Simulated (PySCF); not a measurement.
Isomers of C3H9NOSi2.

All values: CAM-B3LYP/def2-SVPD (PySCF) at GFN2-xTB geometries, gas phase, one conformer each. Core orbitals are frozen in the response; Δα² is half the sum of the squared differences of the principal polarisabilities.

Question: Rank by HOMO energy, lowest first.
A. `[CH3:1][SiH2:2][O:3][Si@H:4]([CH3:5])[C:6]#[N:7]` with C1–Si2–O3–Si4 22°, Si2–O3–Si4–C5 120°
B. `[OH:1][Si@@:2]1([NH:3][SiH3:4])[CH:5]=[CH:6][CH2:7]1` with H–O1–Si2–N3 -178°, O1–Si2–N3–Si4 -169°
C. `[OH:1][Si@@H:2]1[CH2:3][CH:4]=[CH:5][N:6]1[SiH3:7]` with H–O1–Si2–C3 54°
D. `[CH3:1][O:2][CH2:3][SiH2:4][SiH2:5][C:6]#[N:7]` with C1–O2–C3–Si4 -168°, O2–C3–Si4–Si5 32°, C3–Si4–Si5–C6 41°
E. `[O:1]=[CH:2][NH:3][C@:4]1([SiH3:5])[CH2:6][SiH2:7]1` with O1–C2–N3–C4 1°, C2–N3–C4–Si5 -10°

Answer: A (-10.09 eV), D (-9.41 eV), B (-8.51 eV), E (-7.79 eV), C (-7.20 eV).

Question: Rank by HOMO–LUMO gap, lowest first.
A. `[O:1]=[CH:2][NH:3][C@:4]1([SiH3:5])[CH2:6][SiH2:7]1` with O1–C2–N3–C4 1°, C2–N3–C4–Si5 -10°
B. `[OH:1][Si@@:2]1([NH:3][SiH3:4])[CH:5]=[CH:6][CH2:7]1` with H–O1–Si2–N3 -178°, O1–Si2–N3–Si4 -169°
C. `[CH3:1][SiH2:2][O:3][Si@H:4]([CH3:5])[C:6]#[N:7]` with C1–Si2–O3–Si4 22°, Si2–O3–Si4–C5 120°
D. `[CH2:1]=[N:2][Si@H:3]1[CH2:4][CH2:5][SiH2:6][O:7]1` with C1–N2–Si3–C4 123°, N2–Si3–C4–C5 134°, Si3–C4–C5–Si6 -30°, C4–C5–Si6–O7 25°, C5–Si6–O7–Si3 -9°
E. `[OH:1][Si@@H:2]1[CH2:3][CH:4]=[CH:5][N:6]1[SiH3:7]` with H–O1–Si2–C3 54°
F. `[CH3:1][O:2][CH2:3][SiH2:4][SiH2:5][C:6]#[N:7]` with C1–O2–C3–Si4 -168°, O2–C3–Si4–Si5 32°, C3–Si4–Si5–C6 41°

Answer: E (8.09 eV), A (8.41 eV), D (8.73 eV), B (9.25 eV), F (9.79 eV), C (10.55 eV).

All values together:

```tsv
SMILES	μ (D)	HOMO (eV)	LUMO (eV)	α (Å³)	Δα (Å³)
O=CN[C@]1([SiH3])C[SiH2]1	4.53	-7.79	0.63	15.00	4.52
O[Si@@H]1CC=CN1[SiH3]	1.20	-7.20	0.89	13.72	4.62
O[Si@@]1(N[SiH3])C=CC1	0.98	-8.51	0.74	13.53	2.20
COC[SiH2][SiH2]C#N	3.37	-9.41	0.39	14.50	3.08
C=N[Si@H]1CC[SiH2]O1	1.97	-8.52	0.21	13.60	4.82
C[SiH2]O[Si@H](C)C#N	3.08	-10.09	0.47	13.31	2.67
```

Conformers: `[O:1]=[CH:2][NH:3][C@:4]1([SiH3:5])[CH2:6][SiH2:7]1` with O1–C2–N3–C4 1°, C2–N3–C4–Si5 -10°; `[OH:1][Si@@H:2]1[CH2:3][CH:4]=[CH:5][N:6]1[SiH3:7]` with H–O1–Si2–C3 54°; `[OH:1][Si@@:2]1([NH:3][SiH3:4])[CH:5]=[CH:6][CH2:7]1` with H–O1–Si2–N3 -178°, O1–Si2–N3–Si4 -169°; `[CH3:1][O:2][CH2:3][SiH2:4][SiH2:5][C:6]#[N:7]` with C1–O2–C3–Si4 -168°, O2–C3–Si4–Si5 32°, C3–Si4–Si5–C6 41°; `[CH2:1]=[N:2][Si@H:3]1[CH2:4][CH2:5][SiH2:6][O:7]1` with C1–N2–Si3–C4 123°, N2–Si3–C4–C5 134°, Si3–C4–C5–Si6 -30°, C4–C5–Si6–O7 25°, C5–Si6–O7–Si3 -9°; `[CH3:1][SiH2:2][O:3][Si@H:4]([CH3:5])[C:6]#[N:7]` with C1–Si2–O3–Si4 22°, Si2–O3–Si4–C5 120°.

Cost: 6 timed runs behind this (TDDFT CAM-B3LYP/def2-SVPD; inputs of 16 atoms) took 62 s to 2.4 min of wall time each (median 94 s), on one thread of various AMD EPYC and Arm Neoverse processors. The hosts were shared with other jobs.
